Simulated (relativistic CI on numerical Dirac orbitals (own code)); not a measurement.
**Radial parameters of Md⁹⁰⁺**

Calculated at this level of theory: Dirac-Coulomb-Breit CI, orbitals from a KLI potential per configuration, model QED, unscaled Slater integrals (own radial code, finite nucleus).

Slater integrals F^k, G^k are unscaled and averaged over j, outside the closed core [Ne]; ζ comes from projecting the Hamiltonian with its Breit term on Σ l·s of the shell.

- 3p: ζ(3p) = 9.3788e+06 cm⁻¹; <r>(3p) = 0.1205, <r^2>(3p) = 0.01702 (bohr units).
- 3d: ζ(3d) = 1.1307e+06 cm⁻¹; <r>(3d) = 0.1092, <r^2>(3d) = 0.01375 (bohr units).
- 4p: ζ(4p) = 3.8333e+06 cm⁻¹; <r>(4p) = 0.2286, <r^2>(4p) = 0.05982 (bohr units).

Averages of the first 10 configurations, taken without configuration mixing, which lowers the lowest level and can move excited configurations by several eV; other configurations of the list can lie among them:

```json
{"Configuration": "3s", "Parity": "even", "States": "2", "Average energy above the lowest level (eV)": "0.2"}
{"Configuration": "3p", "Parity": "odd", "States": "6", "Average energy above the lowest level (eV)": "1431.2"}
{"Configuration": "3d", "Parity": "even", "States": "10", "Average energy above the lowest level (eV)": "2497.6"}
{"Configuration": "4s", "Parity": "even", "States": "2", "Average energy above the lowest level (eV)": "7147.1"}
{"Configuration": "4p", "Parity": "odd", "States": "6", "Average energy above the lowest level (eV)": "7731.0"}
{"Configuration": "4d", "Parity": "even", "States": "10", "Average energy above the lowest level (eV)": "8163.4"}
{"Configuration": "4f", "Parity": "odd", "States": "14", "Average energy above the lowest level (eV)": "8312.0"}
{"Configuration": "5s", "Parity": "even", "States": "2", "Average energy above the lowest level (eV)": "10287.3"}
{"Configuration": "5p", "Parity": "odd", "States": "6", "Average energy above the lowest level (eV)": "10578.9"}
{"Configuration": "5d", "Parity": "even", "States": "10", "Average energy above the lowest level (eV)": "10795.3"}
```

Cost: the run behind this needed 0.54 s on one thread (processor not recorded).
